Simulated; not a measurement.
Excited configurations of U+: one electron is placed in a higher orbital outside [Rn] 5f4. The ground configuration is [Rn] 5f3 7s2. Calculated with a radial shooting solver on a logarithmic mesh with Libxc functionals: scalar-relativistic Kohn-Sham, LDA (Slater exchange, Perdew-Wang correlation), spin-polarised, spherical densities, point nucleus; open shells are filled with parallel spins first (spin-orbit coupling, left out, can overturn this in heavy ions). Excitation = E - E(ground); binding = E(ion) - E, where the ion is the core of charge +2; n* = 2/sqrt(2 binding) in atomic units, and the quantum defect is n - n*.

| outer orbital | excitation (eV) | binding (eV) | n* | quantum defect |
|---|---|---|---|---|
| 6f | 8.102 | 3.566 | 3.906 | 2.094 |
| 7s | -0.277 | 11.946 | 2.134 | 4.866 |
| 7p | 3.656 | 8.012 | 2.606 | 4.394 |
| 7d | 7.050 | 4.619 | 3.433 | 3.567 |
| 7f | 9.291 | 2.378 | 4.784 | 2.216 |

The Delta-SCF ionisation energy is 11.668 eV (NIST Atomic Spectra Database: 11.6 eV, measured). Self-interaction in the functional shifts the binding energies and quantum defects, so they are the method's values and not measured ones. Open shells are spherical and high-spin; term and fine-structure splittings are not resolved. Spin-orbit splitting is averaged out at the scalar-relativistic level. A negative excitation energy means that this level of theory puts the configuration below the NIST ground configuration.

Time and hardware: 7 timed runs behind this took 0.38 to 0.41 s of wall time each (median 0.4 s), on one thread (processor not recorded).
